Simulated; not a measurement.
Consider the formal exchange of groups at a Ge–C bond: `FC#[C][GeH3]` + `[AlH2][Cl]` → `[Cl][AlH][GeH3]` + `C#CF`.

Gas-phase electronic energies from the program, PBE0-D4/def2-TZVP geometries. CCSD(T)/CBS adds triple-zeta CCSD(T) − MP2 to the extrapolated MP2 energy (def2 sets, frozen cores). This one scheme is used for every species. Functionals use def2-TZVPP. For Ge outer-core shells are correlated without core-valence functions, which leaves a few kJ/mol of doubt a bond. Scalar relativity is left out up to krypton.

CCSD(T)/CBS gives -8.5 kJ/mol.

Task: Another level gave -15.7 kJ/mol. Which?
A. r2SCAN/def2-TZVPP
B. CCSD(T)/def2-TZVPP
C. PBE-D4/def2-TZVPP
D. PBE0/def2-TZVPP

Result: D. PBE0 -15.7, PBE-D4 -19.7, r2SCAN -11.5, CCSD(T)/def2-TZVPP -3.1 kJ/mol.

Largest T1 diagnostic among the species: 0.013.

At CCSD(T), def2-SVP lies +6.2 kJ/mol from the extrapolated value and def2-TZVPP +5.5 kJ/mol. From BLYP to BHLYP (50 % exact exchange), in def2-TZVPP and without D4, ΔE moves by +7.4 kJ/mol.

CCSD(T)/CBS has its own doubt, a few kJ/mol and more with outer-core shells, so smaller differences from it don't rank the levels.

Wall times of runs on species here (4 to 7 atoms): PBE-D4/def2-TZVPP single point (4 runs), 0.5 to 1.6 s each; PBE0-D4/def2-TZVP vibrational analysis (4 runs), 2.9 to 54 s each. They ran on 2 to 4 threads of various AMD EPYC, Arm Neoverse and Intel Xeon processors (where recorded). Some hosts were shared, and the program was a development build.
